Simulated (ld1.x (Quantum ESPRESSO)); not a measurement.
# At, TM: configuration errors across variants

ld1.x (Quantum ESPRESSO) 7.5 input, shortened:

```
&input
   title='At', zed=85., rel=2, dft='PBE', iswitch=3,
   config='[Xe] 4f14 5d10 6s2 6p5', rel_dist='average'
 /
 &inputp
   pseudotype=2, tm=.true., lloc=1,
   nlcc=.false.
 /
2
6S  1  0   2.00   0.00  1.65  1.65  0.0
6P  2  1   5.00   0.00  1.90  1.90  0.0
 &test
   configts(1)='6s2 6p5'
 /
```

Open shells are filled in proportion to 2j + 1 (rel_dist='average').

All-electron excitation energies from the reference (eV): (1) 6s2 6p4 10.698; (2) 6s2 6p3 29.632; (3) 6s2 6p2 57.525; (4) 6s1 6p5 23.879; (5) 6s2 6p1 94.949; (6) 6s1 6p6 12.510; (7) 6s2 6p4.5 4.373.

A true bound ghost makes a file unfit for plane-wave use even where its test errors are small: the radial tests pick states by their node count and pass the ghost by.

The file “base” misses its own reference levels by 2.2 eV. The file “all radii scaled by about 0.81 (s 1.34, p 1.54 bohr)” misses its own reference levels by 2.6 eV. The file “all radii scaled by about 1.03 (s 1.70, p 1.96 bohr)” misses its own reference levels by 2.2 eV. The file “all radii scaled by about 1.15 (s 1.90, p 2.18 bohr)” misses its own reference levels by 2.1 eV. The file “all radii scaled by about 1.27 (s 2.10, p 2.42 bohr)” misses its own reference levels by 2.1 eV. The file “all radii scaled by about 1.39 (s 2.30, p 2.64 bohr)” misses its own reference levels by 2.1 eV.

Errors AE − PS in meV (a dash: test not solved or not reliable):

```csv
change,(1),(2),(3),(4),(5),(6),(7),bound ghosts
base,+236,+494,+785,+16,+1137,-227,+116,none
"all radii scaled by about 0.81 (s 1.34, p 1.54 bohr)",+689,+1629,+2865,+59,+4466,-600,+316,s
"all radii scaled by about 1.03 (s 1.70, p 1.96 bohr)",+183,+362,+544,+4.4,+746,-187,+92,none
"all radii scaled by about 1.15 (s 1.90, p 2.18 bohr)",+158,+302,+439,-1.5,+589,-167,+81,none
"all radii scaled by about 1.27 (s 2.10, p 2.42 bohr)",+159,+309,+453,-2.6,+614,-170,+82,none
"all radii scaled by about 1.39 (s 2.30, p 2.64 bohr)",+157,+305,+450,-0.9,+605,-167,+80,none
```

**Question.** Give the same row for: all radii scaled by about 0.91 (s 1.50, p 1.74 bohr).

**Answer.** +394, +875, +1447, +32, +2123, -357, +187; bound ghosts: s.

Time and hardware: 7 timed runs behind this needed 2.2 to 3.6 s of wall time each (median 2.3 s), on one thread (processor not recorded).
